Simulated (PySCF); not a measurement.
Problem. Give a PBE0-D3(BJ)/def2-SVP geometry of TcMe(H2O)O3, `[CH3][Tc](=[O])(=[O])(=[O])<-[OH2]`. (Singlet state.)

Solution. 
```
atom  x, y, z in Å
Tc1   -0.0399    0.1717   -0.0762
C2     0.1348    0.1937    1.9777
H3    -0.8578    0.3792    2.4117
H4     0.8314    0.9949    2.2620
H5     0.5191   -0.7826    2.3053
O6    -0.2098    0.0150   -2.6947
H7    -0.7264   -0.7932   -2.8061
H8     0.6911   -0.2392   -2.9323
O9     1.5387   -0.1395   -0.5384
O10   -0.6006    1.7127   -0.3696
O11   -1.1411   -1.0685   -0.3014
```

Any rigid rotation of these coordinates is as good. Atoms count from 1 in this order. The 4 O–Tc bonds span 1.666 Å (Tc1–O10) to 2.629 Å (Tc1–O6), a spread of 0.963 Å. Tc1 (technetium bonded to C and 4 O) is trigonal bipyramidal (τ5 = (β − α)/60° = 1.01 from the two widest angles, 177.0° and 116.5° (0 for a square pyramid, 1 for a trigonal bipyramid)). O6 (oxygen bonded to Tc and 2 H) is pyramidal (angles 104.5°, 101.6° and 101.5°, sum 307.6°, 0.51 Å off the plane of its three neighbours).

Bonds between heavy atoms (Å): Tc1–C2 2.061, Tc1–O6 2.629, Tc1–O9 1.674, Tc1–O10 1.666, Tc1–O11 1.674.

Computed, not measured: PBE0-D3(BJ)/def2-SVP geometry optimisation, gas phase, def2 core potentials past Kr (PySCF 2.14.0).

No PBE0-D3(BJ)/def2-SVP frequencies stand behind this structure, so it isn't proved a minimum.

Cost: the PBE0-D3(BJ)/def2-SVP geometry optimisation behind this (11 atoms in its input) took 2.6 min of wall time on one thread of Arm Neoverse V1, with a peak memory of 0.48 GiB. The host was shared, so the time is rough.
